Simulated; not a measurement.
```yaml
crystal:
  periodic: [false, false, false]
  atoms:
    - {symbol: Ti, position_ang: [1.435893, -0.067381, -2.155753]}
    - {symbol: O, position_ang: [0.835580, -0.032144, -0.517492]}
    - {symbol: C, position_ang: [-0.193961, 0.010933, 0.482788]}
    - {symbol: C, position_ang: [-1.089412, -1.206854, 0.267606]}
    - {symbol: C, position_ang: [0.505549, -0.036430, 1.838203]}
    - {symbol: C, position_ang: [-0.961059, 1.316509, 0.288540]}
    - {symbol: H, position_ang: [-1.896609, -1.229224, 1.016159]}
    - {symbol: H, position_ang: [-1.544482, -1.179908, -0.734914]}
    - {symbol: H, position_ang: [-0.503583, -2.134290, 0.357175]}
    - {symbol: H, position_ang: [1.093037, -0.961767, 1.934684]}
    - {symbol: H, position_ang: [-0.234737, -0.003776, 2.652558]}
    - {symbol: H, position_ang: [1.186677, 0.820684, 1.948244]}
    - {symbol: H, position_ang: [-1.404224, 1.357362, -0.718800]}
    - {symbol: H, position_ang: [-0.286711, 2.178620, 0.405003]}
    - {symbol: H, position_ang: [-1.770164, 1.402773, 1.030369]}
    - {symbol: F, position_ang: [3.187640, -0.047633, -2.146699]}
    - {symbol: F, position_ang: [0.804292, 1.327047, -3.007812]}
    - {symbol: F, position_ang: [0.836295, -1.514519, -2.939871]}
basis:
  gaussian: {orbitals: def2-TZVPD, initial_orbitals: start.molden}
hamiltonian: {xc: {name: wB97X-V}}
scf: {omitted_lower_state_checks: [starts]}
output: {orbitals: {seedname: orbitals}}
```

The file start.molden holds the orbitals of an earlier run on this structure, at another level or in another basis.

```sh
$ dft run in.yaml --threads 4 --pin off --events-out ev --progress --plain --max-ram 4787MiB
```

Does this run fit into the memory that it is given?

No. It has 437 basis functions, and the program plans for 6 GiB where 5 GiB are given.

Timing: the wB97X-V/def2-TZVPD single point behind this (18 atoms in its input) lasted 14 s of wall time on 4 threads of Arm Neoverse V1. The host was shared, and the program was a development build.
